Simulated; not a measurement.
Input (RI-MP2/def2-QZVPPD):
A basis named .json is the Basis Set Exchange file of that set.

Input:
```yaml
crystal:
  periodic: [false, false, false]
  atoms:
    - {symbol: Hg, position_ang: [0.79381529, -0.41421953, -0.64158118]}
    - {symbol: Br, position_ang: [-1.06307004, 1.64674589, -0.21714063]}
    - {symbol: Br, position_ang: [-0.75136491, -0.69995839, 1.68361190]}
basis:
  gaussian:
    orbitals: def2-QZVPPD.json
    fitting: {mean_field: def2-universal-jkfit, correlation: def2-QZVPPD-RIFIT.json}
magnetization: {spin_polarized: true, initial_magnetization: 2}
correlation: {method: mp2, electrons: outside_noble_gas}
```

Output:

```
Functional definition: HF
integrals: 0.59 GiB planned
779 factors; integrals over basis functions are off by at most 1.3e0 eV
880 factors; integrals over basis functions are off by at most 1.3e1 eV
mean field: 1.74 GiB planned
mean field evaluation 1: about -144150.1579 eV, gradient 9.6e0 eV
mean field evaluation 2: about -144150.8918 eV, gradient 6.0e0 eV
mean field evaluation 4: about -144151.1412 eV, gradient 9.3e-1 eV
mean field evaluation 8: about -144151.1725 eV, gradient 8.6e-5 eV
mean field evaluation 16: about -144150.9728 eV, gradient 1.5e0 eV
mean field evaluation 32: about -144150.9619 eV, gradient 1.9e0 eV
mean field -144151.17249780 eV, -5297.4578801202 hartree, gradient 1.2e-6 eV, S^2 2.043862; 7 other end points of the search recorded, 0 dependent functions left out
32 core orbitals not correlated
reference -144151.17249780 eV, -5297.4578801202 hartree; 14, 12 occupied and 238, 240 virtual orbitals, 880 factors
second order -21.51920806 eV of doubles, -0.00000000 eV of singles
Total energy: -144172.69170586 eV, -5298.2486964301 hartree
```

The spin state was set by rule; other spins were not relaxed.
